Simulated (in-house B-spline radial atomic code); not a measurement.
Radial electron density of Hs8+, [Rn] 5f14. All numbers are computed (scalar-relativistic (X2C) HSE06, spin-polarised, spherical fractional occupations, exact exchange averaged over the configuration; Fermi nucleus of rms radius 5.96664 fm) with a radial B-spline atomic code at the basis-set limit, not measured.

One-electron X2C: radii and densities carry no picture-change correction, so inner-shell <1/r> comes out high (for 1s by about 2 % at Z = 33, 5 % at 54, 10 % at 75, 30 % at 118) and <r> low.

Columns: r (bohr), 4πr²n(r) (electrons per bohr), bar.

```
0.000185    19.22 ####
0.000229    24.32 #####
0.000284    30.45 ######
0.000352     37.7 #######
0.000435    46.13 #########
0.000539    56.12 ###########
0.000668    67.72 #############
0.000827    80.92 ################
 0.00102    95.46 ###################
 0.00127    112.1 ######################
 0.00157    129.2 #########################
 0.00194    146.4 #############################
 0.00241      163 ################################
 0.00298    176.8 ###################################
 0.00369    186.3 #####################################
 0.00457    189.7 #####################################
 0.00566    185.7 ####################################
 0.00701    174.8 ##################################
 0.00868    159.6 ###############################
  0.0107    146.2 #############################
  0.0133    141.5 ############################
  0.0165    152.4 ##############################
  0.0204    178.1 ###################################
  0.0253    208.6 #########################################
  0.0313    224.6 ############################################
  0.0387      214 ##########################################
   0.048    186.6 #####################################
  0.0594      174 ##################################
  0.0736    194.8 ######################################
  0.0911    220.5 ###########################################
   0.113    204.8 ########################################
    0.14    160.4 ###############################
   0.173    148.8 #############################
   0.214    168.6 #################################
   0.265    153.5 ##############################
   0.328    98.91 ###################
   0.407    67.11 #############
   0.504    67.41 #############
   0.624    61.51 ############
   0.772    44.08 #########
   0.956    28.44 ######
    1.18    16.81 ###
    1.47    7.398 #
    1.82     2.16 
    2.25   0.3677 
    2.78  0.03179 
    3.45 0.001078 
    4.27 1.358e-05
```

On this grid the curve has 5 maxima, near 0.00457, 0.0313, 0.0911, 0.214, 0.504 bohr.

The 6p down radial function P(r) = rR(r), positive near the nucleus:

```
r (bohr)         P
0.000229   0.00138
0.000352  0.002366
0.000539  0.004003
0.000827   0.00683
 0.00127   0.01179
 0.00194   0.02038
 0.00298   0.03556
 0.00457   0.06127
 0.00701    0.1023
  0.0107    0.1593
  0.0165    0.2204
  0.0253    0.2335
  0.0387    0.1149
  0.0594   -0.1558
  0.0911   -0.3072
    0.14    0.0548
   0.214    0.4245
   0.328   -0.1744
   0.504   -0.5602
   0.772    0.4969
    1.18     1.097
    1.82    0.5162
    2.78   0.06785
    4.27  0.001441
```

The calculation behind this took 3 s of wall time on one thread (processor not recorded).
